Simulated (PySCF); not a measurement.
C₃H₅BF₃N.
Geometry (PBE0-D3(BJ)/def2-SVP, Å), atoms numbered from 1 in this order:
```xyz
13
C3H5BF3N angstrom
B      2.600    0.697    0.832
N      1.273    0.128    0.340
C      0.277   -0.311   -0.034
C     -0.966   -0.881   -0.514
C     -2.176    0.003   -0.240
F     -3.265   -0.588   -0.724
F     -2.344    0.192    1.063
F     -2.045    1.189   -0.822
H      3.299    0.813   -0.165
H      2.327    1.771    1.349
H      3.033   -0.120    1.632
H     -0.899   -1.048   -1.600
H     -1.134   -1.856   -0.030
```

All values: PBE0/def2-SVPD (PySCF, non-relativistic), on one gas-phase PBE0-D3(BJ)/def2-SVP geometry that isn't relaxed in the solvent. The solvent is an IEF-PCM continuum (cavity from Bondi-type radii × 1.2). The model holds no explicit solvent molecules, cavitation or dispersion.

Gas phase at PBE0/def2-SVPD: HOMO -7.97 eV, LUMO -1.24 eV, dipole 6.03 D.

Q: What does the continuum do to the energy, the frontier levels and the dipole at PBE0/def2-SVPD in acetone and dimethylsulfoxide?

A: 
| solvent | ε | E(solvent) − E(gas) (kcal/mol) | polarisation term (kcal/mol) | distortion of the solute (kcal/mol) | HOMO (eV) | LUMO (eV) | dipole (D) |
| --- | --- | --- | --- | --- | --- | --- | --- |
| acetone | 20.49 | -10.69 | -13.41 | 2.72 | -8.33 | -0.85 | 7.90 |
| dimethylsulfoxide | 46.83 | -11.19 | -14.17 | 2.98 | -8.35 | -0.83 | 7.98 |

Polarisation term: ½ Σ q·V over the induced surface charges. Distortion: the rise of the solute's own energy as its density leaves the gas-phase optimum. The atom shares or the degeneracy of the HOMO differ from the gas phase in acetone and dimethylsulfoxide, so that column needn't follow one orbital. From acetone to dimethylsulfoxide the lowering changes by a factor 1.05, Onsager's factor (ε − 1)/(2ε + 1) by 1.04 and ε itself by 2.3.

Q: Which radius a makes the point-dipole formula ΔE = −[(ε − 1)/(2ε + 1)]·μ²/a³ give the value in dimethylsulfoxide, with the gas-phase dipole?

A: μ = 2.372 au and |ΔE| = 0.01783 Eh give a = 2.83 Å; the farthest nucleus lies 3.41 Å from the centroid of the nuclei, so such a sphere wouldn't even hold the nuclei. The formula assumes a rigid point dipole at the centre of a sphere.

Q: Give the dipole vector in the frame of the coordinates (D, pointing from negative to positive charge), gas and dimethylsulfoxide.

A: Gas (-4.30, -3.46, -2.42), solvent (-5.65, -4.62, -3.22). Its length changes by +32 % and its direction by less than 1°.

Q: How does the static polarisability (PBE0/def2-SVPD, frozen core, with the continuum's full static response) change?

A: 
```json
{"medium": "gas", "isotropic (au)": "69.7", "principal values (au)": "53.2, 54.7, 101.3", "⟨r²⟩ of the electrons (bohr²)": "1203.6"}
{"medium": "acetone", "isotropic (au)": "85.7", "principal values (au)": "68.9, 69.7, 118.5", "⟨r²⟩ of the electrons (bohr²)": "1208.9"}
{"medium": "dimethylsulfoxide", "isotropic (au)": "86.6", "principal values (au)": "69.9, 70.7, 119.2", "⟨r²⟩ of the electrons (bohr²)": "1209.1"}
```

The isotropic value in dimethylsulfoxide is 1.24 times the gas-phase one; no cavity-field correction is applied. ⟨r²⟩ is taken about the centre of nuclear charge.

The run took about 70 s of CPU time (one thread, shared machine). This is the whole response run at PBE0/def2-SVPD in dimethylsulfoxide, SCF included.
